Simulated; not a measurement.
Reactions of `BN([SiH3])[SiH3]`.

Isolated molecules relaxed with PBE0-D4/def2-TZVP; ΔE leaves out vibrations. CCSD(T)/CBS is the MP2 limit (def2-TZVPP, def2-QZVPP) plus CCSD(T) − MP2 in def2-TZVPP, frozen cores. This one scheme is used for every species. Elements past krypton have def2 core potentials. For Sn outer-core shells are correlated without core-valence functions, which leaves a few kJ/mol of doubt a bond. Each species was taken in one conformer, which may not be the lowest.

(1) Order these by ΔE at CCSD(T)/CBS, lowest first. (Best estimate.)
A. `BN([SiH3])[SiH3]` + `C[CH2][Al]([NH2])[OH]` → `[NH2][Al]([OH])[CH2][SiH3]` + `BN(C)[SiH3]`
B. `BN([SiH3])[SiH3]` + `C=C=COC` → `BN([SiH3])[SiH2]C` + `C=C=CO`
C. `BN([SiH3])[SiH3]` + `[NH2][AlH][Cl]` → `[SiH3][NH][AlH][Cl]` + `BN[SiH3]`
D. `BN([SiH3])[SiH3]` + `N#[C][SnH2][Cl]` → `BN([SiH3])[SiH2]Cl` + `N#[C][SnH3]`
E. `BN([SiH3])[SiH3]` + `N=C(N)F` → `BNC(=N)F` + `[SiH3]N[SiH3]`
F. `BN([SiH3])[SiH3]` + `Cl[SiH]1N[SiH2]1` → `BN1[SiH2][SiH]1Cl` + `[SiH3]N[SiH3]`
G. `BN([SiH3])[SiH3]` + `C[S][Sn][OH]` → `C[S][Sn][O][SiH3]` + `BN[SiH3]`

Largest T1 diagnostic: 0.016, for `C[S][Sn][OH]`.

Answers

(1) B (-0.91 eV), G (-0.71 eV), D (-0.24 eV), C (-0.11 eV), E (+0.02 eV), F (+0.11 eV), A (+0.46 eV).

Wall-clock times of runs on species here: PBE0-D4/def2-TZVP vibrational analysis (18 runs), 23 s to 3.8 min each. They ran on 2 to 4 threads of various AMD EPYC, Arm Neoverse and Intel Xeon processors (where recorded), plus one NVIDIA H100 GPU for one of the runs. Some shared hosts and GPUs; development build.
